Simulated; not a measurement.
All-electron atom: Ne3+ in [He] 2s2 2p3 (the NIST ground configuration).

All-electron calculation, scalar-relativistic Kohn-Sham, r2SCAN, spin-polarised, spherical densities, finite nucleus; open shells are filled with parallel spins first; meta-GGA in the generalised Kohn-Sham scheme; Fermi nuclear charge, rms radius 3.0055 fm. Program: a radial shooting solver on a logarithmic mesh with Libxc functionals.

Energy parts (eV):
| part | energy |
|---|---|
| total | -3386.314 |
| kinetic | 3388.935 |
| electron-nucleus | -7669.773 |
| Hartree | 1185.689 |
| exchange-correlation | -291.165 |

Orbitals (lengths in bohr, moments of r in powers of bohr; <r^-3> diverges for s and p1/2):
orbital  occ.  eigenvalue (eV)  <r^-3>
1s up       1        -922.7856       -
1s down     1        -918.0859       -
2s up       1        -109.2121       -
2s down     1         -98.1839       -
2p up       3         -85.2938   16.83
2p down     0         -73.2632   15.27

The highest occupied level is 2p up at -85.294 eV. The spin density at the nucleus is 0.027 e/bohr^3 (1s -2.337, 2s 2.364). For comparison, the ionisation energy in NIST's Atomic Spectra Database is 97.190 eV (semi-empirical). In exact Kohn-Sham theory the highest level is minus the ionisation energy, but local and semilocal functionals leave it too shallow, through self-interaction and a potential that decays too fast; potentials with the right tail come closer. Summed over all electrons, <r^2> = 3.624 bohr^2, which gives a Langevin (diamagnetic) susceptibility term of -2.87 x 10^-6 cm^3/mol. The density falls to 0.001 e/bohr^3 at r = 2.15 bohr. Spin moment in Bohr magnetons: 3.

The run behind this took 0.08 s on one thread (processor not recorded).
